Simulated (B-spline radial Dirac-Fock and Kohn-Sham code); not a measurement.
## EELS cross sections of the Pa M5 edge

System: the free protactinium atom, configuration [Rn] 5f2 6d1 7s2. Method: the first Born approximation with generalised oscillator strengths from a Dirac-Hartree-Slater potential (longitudinal and transverse terms; continuum final states only, so no white lines or fine structure). Computed with a radial atomic solver. The edge is taken at 3442.0 eV (tabulated value).

Input of the calculation (task.json; shells as n, l, electrons):

```json
{"items": [{
  "Z": 91,
  "q": 0,
  "cfg": [[1, 0, 2], [2, 0, 2], [2, 1, 6], [3, 0, 2], [3, 1, 6], [3, 2, 10], [4, 0, 2], [4, 1, 6], [4, 2, 10], [4, 3, 14], [5, 0, 2], [5, 1, 6], [5, 2, 10], [5, 3, 2], [6, 0, 2], [6, 1, 6], [6, 2, 1], [7, 0, 2]],
  "A": 231,
  "rrms": 5.6995,
  "do": "eels",
  "beams": [[60, 20], [60, 100], [80, 50], [100, 5], [100, 50], [100, 100], [120, 5], [120, 50], [120, 100], [200, 10], [200, 50], [200, 100], [300, 5], [300, 100]],
  "edges": {"M5": 3442.0}
}]}
```

Command: `python xray2_run.py task.json out`

Edge shape dσ/dE in barn per eV:

```
E − edge (eV)  60 kV, 20 mrad  80 kV, 50 mrad  100 kV, 5 mrad
            1          0.0676           0.264         0.00864
            3           0.122           0.473          0.0158
            6           0.205           0.786          0.0265
           10           0.286            1.10          0.0370
           15           0.327            1.25          0.0424
           20           0.336            1.29          0.0435
           30           0.339            1.30          0.0439
           40           0.339            1.31          0.0439
           50           0.333            1.29          0.0430
           65           0.321            1.25          0.0414
           80           0.312            1.22          0.0402
          100           0.302            1.18          0.0388
          125           0.289            1.14          0.0370
          150           0.278            1.10          0.0356
          200           0.258            1.04          0.0329
          250           0.240           0.979          0.0305
          300           0.224           0.924          0.0283
```

For the first setting the maximum lies 40 eV above the edge, a delayed edge: the centrifugal barrier keeps slow electrons of high angular momentum away from the core. The intensity 300 eV above the edge is 66 % of the maximum.
